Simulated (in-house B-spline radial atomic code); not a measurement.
Results of a calculation; reference values are marked as such.
Extrapolating the RPA correlation energy in partial waves: At VI (At5+)

All-electron RPA on Hartree-Fock orbitals from a B-spline radial code for spherical atoms, scalar-relativistic (spin-free one-electron X2C), finite nucleus, configuration [Xe] 4f14 5d10 6s2. Without the two-electron picture change, the correlation of inner shells comes somewhat too large for so heavy an element. With empty states up to angular momentum L the sums are:

```tsv
L	E_c(L) (hartree)
5	-5.912586
6	-6.306169
7	-6.522009
```

For large l each further wave adds A/(l + 1/2)⁴, because the basis must build the cusp where two electrons meet.

(1) Estimate the limit from L = 6 and L = 7.

(2) How good is the estimate?

## Answers

(1) Wave 7 adds -0.215840, against a sum of (l + 1/2)⁻⁴ of 3.16049e-04, so A = -682.93. The sum over l > 7 is ζ(4, 8.5) = 6.4602e-04, close to 1/(3 × 8³) = 6.5104e-04. The tail is -0.441190 and the limit -6.96320 hartree.

(2) A run to L = 11 sums to -6.79461 and extrapolates to -6.89368 hartree, 10.22 millihartree from the run before, so it has not settled and is itself too deep. The estimate differs from that by -69.51 millihartree, while the bare sum at L = 7 misses 371.7 millihartree (5.4 %).

Run times: 7 timed runs behind this took 2.7 to 5.1 s of wall time each (median 3.9 s), on one thread (processor not recorded).
